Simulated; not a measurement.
Relaxation of a periodic cell of 17 atoms, Si16F (host Si, host structure diamond, interstitial F), cell charge -1, to a largest force component of 0.03 eV/Å in at most 60 steps.

Computed with DFT PBE-D3(BJ), scalar-relativistic, plane waves, PAW. Settings: PAW set soft_1, cutoff 420 eV, k mesh 2x2x2, fermi-dirac smearing 0.02 eV, no spin polarisation.

```xyz
17
Lattice="0.0000 5.4300 5.4300 5.4300 0.0000 5.4300 5.4300 5.4300 0.0000" Properties=species:S:1:pos:R:3
Si 0.000 0.000 0.000
Si 1.357 1.357 1.357
Si 2.715 2.715 0.000
Si 4.072 4.072 1.357
Si 2.715 0.000 2.715
Si 4.072 1.357 4.072
Si 5.430 2.715 2.715
Si 6.787 4.072 4.072
Si 0.000 2.715 2.715
Si 1.357 4.072 4.072
Si 2.715 5.430 2.715
Si 4.072 6.787 4.072
Si 2.715 2.715 5.430
Si 4.072 4.072 6.787
Si 5.430 5.430 5.430
Si 6.787 6.787 6.787
F 8.150 8.071 8.082
```

Problem. Where does it end, and by what steps?

Solution. The forces met the threshold. Limits of this set-up: charged cell in a uniform background, uncorrected. After 3 steps the energy has fallen by 0.034 eV; F17 moved furthest, 0.09 Å.

| step | energy less start (eV) | largest force component (eV/Å) | accepted |
| --- | --- | --- | --- |
| 0 | 0.0000 | 0.264 | yes |
| 1 | -0.0291 | 0.082 | yes |
| 2 | -0.0322 | 0.038 | yes |
| 3 | -0.0338 | 0.002 | yes |

```xyz
17
Lattice="0.0000 5.4300 5.4300 5.4300 0.0000 5.4300 5.4300 5.4300 0.0000" Properties=species:S:1:pos:R:3
Si 0.000 -0.005 -0.004
Si 1.370 1.365 1.365
Si 2.715 2.711 0.006
Si 4.061 4.056 1.365
Si 2.715 0.005 2.711
Si 4.061 1.365 4.057
Si 5.420 2.711 2.712
Si 6.783 4.073 4.074
Si 0.011 2.710 2.711
Si 1.370 4.056 4.056
Si 2.716 5.415 2.711
Si 4.077 6.779 4.073
Si 2.716 2.711 5.416
Si 4.077 4.072 6.780
Si 5.431 5.428 5.428
Si 6.785 6.781 6.781
F 8.145 8.139 8.140
```

The run took 36 s on 1 thread of Arm Neoverse V1 (shared host), peak memory 0.53 GiB.
